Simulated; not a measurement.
Geometry optimisation, DFT PBE-D3(BJ), scalar-relativistic, plane waves, PAW.

input.yaml

```yaml
crystal:
  lattice:
    - [7.67918, 0.0, 0.0]
    - [3.83959, 6.650365, 0.0]
    - [0.0, 0.0, 20.578765]
  atoms:
    - { symbol: H, position: [0.1666667, 0.1666667, 0.0485938] }
    - { symbol: H, position: [0.6666667, 0.1666667, 0.0485938] }
    - { symbol: H, position: [0.1666667, 0.6666667, 0.0485938] }
    - { symbol: H, position: [0.6666667, 0.6666667, 0.0485938] }
    - { symbol: Si, position: [0.1666667, 0.1666667, 0.1214845] }
    - { symbol: Si, position: [0.6666667, 0.1666667, 0.1214845] }
    - { symbol: Si, position: [0.1666667, 0.6666667, 0.1214845] }
    - { symbol: Si, position: [0.6666667, 0.6666667, 0.1214845] }
    - { symbol: Si, position: [-0.1666667, 0.3333333, 0.15957] }
    - { symbol: Si, position: [0.3333333, 0.3333333, 0.15957] }
    - { symbol: Si, position: [-0.1666667, 0.8333333, 0.15957] }
    - { symbol: Si, position: [0.3333333, 0.8333333, 0.15957] }
    - { symbol: Si, position: [-0.1666667, 0.3333333, 0.2738265] }
    - { symbol: Si, position: [0.3333333, 0.3333333, 0.2738265] }
    - { symbol: Si, position: [-0.1666667, 0.8333333, 0.2738265] }
    - { symbol: Si, position: [0.3333333, 0.8333333, 0.2738265] }
    - { symbol: Si, position: [0.0, 0.0, 0.3119121] }
    - { symbol: Si, position: [0.5, 0.0, 0.3119121] }
    - { symbol: Si, position: [0.0, 0.5, 0.3119121] }
    - { symbol: Si, position: [0.5, 0.5, 0.3119121] }
    - { symbol: Cl, position: [0.5, 0.0, 0.4168746] }
    - { symbol: Cl, position: [0.0, 0.5, 0.4168746] }
    - { symbol: Cl, position: [0.5, 0.5, 0.4168746] }
    - { symbol: Ni, position: [0.838991, 0.1489289, 0.4134731], spin: 1.0 }
magnetization:
  spin_polarized: true
basis:
  ecutwfc: 420.0
kpoints:
  mp_grid: { grid: [2, 2, 1] }
hamiltonian:
  xc: pbe
  dispersion: d3bj
  pseudopotentials: { kind: paw, paw: { folder: soft_1 } }
scf:
  occupations: { method: fermi_dirac, width: 0.05 }
  lower_state_search: "off"
relax:
  f_tol: 0.08
  max_steps: 25
  adjacent_minimum: "off"
  constraints: [{ sites: [0, 1, 2, 3, 4, 5, 6, 7] }]
```

Run as:

```bash
$ dft run input.yaml --threads 2 --pin off --max-ram 5120MiB --backend cpu --events-out ev --progress --plain --runs-dir out
```

Question: Where does it end, and by what steps?

Answer: The run converged. The threshold is loose, so the end isn't yet a minimum. No Hubbard correction was used and the magnetic state wasn't searched. Limits of this set-up: coarse k mesh, thin slab, slab without dipole correction. After 9 steps the energy has fallen by 1.016 eV; Ni24 moved furthest, 1.18 Å. Joined: Si13–Ni24 (3.19 → 2.26 Å), Si20–Ni24 (3.38 → 2.37 Å).

```csv
step,energy less start (eV),largest force component (eV/Å),accepted
0,0.0000,1.228,yes
1,-0.3905,0.749,yes
2,-0.5489,0.433,yes
3,-0.6687,0.367,yes
4,-0.8005,0.485,yes
5,-0.9107,0.253,yes
6,-0.9547,0.498,yes
7,-0.9974,0.190,yes
8,-1.0126,0.083,yes
9,-1.0157,0.073,yes
```

```xyz
24
Lattice="7.6792 0.0000 0.0000 3.8396 6.6504 0.0000 0.0000 0.0000 20.5788" Properties=species:S:1:pos:R:3
H 1.920 1.108 1.000
H 5.759 1.108 1.000
H 3.840 4.434 1.000
H 7.679 4.434 1.000
Si 1.920 1.108 2.500
Si 5.759 1.108 2.500
Si 3.840 4.434 2.500
Si 7.679 4.434 2.500
Si -0.005 2.212 3.246
Si 3.841 2.218 3.248
Si 1.920 5.540 3.251
Si 5.758 5.543 3.295
Si 0.126 2.240 5.561
Si 3.907 2.248 5.590
Si 2.001 5.612 5.587
Si 5.765 5.628 5.663
Si 0.011 0.009 6.527
Si 3.899 0.030 6.363
Si 2.000 3.387 6.299
Si 5.827 3.355 6.293
Cl 3.899 0.013 8.449
Cl 1.949 3.354 8.402
Cl 5.719 3.373 8.529
Ni 6.994 1.773 7.622
```

Whether the end is a true minimum wasn't checked by a vibrational analysis.

The run took 4.1 min on 2 threads of Arm Neoverse V2, on a shared host, peak memory 1.8 GiB.
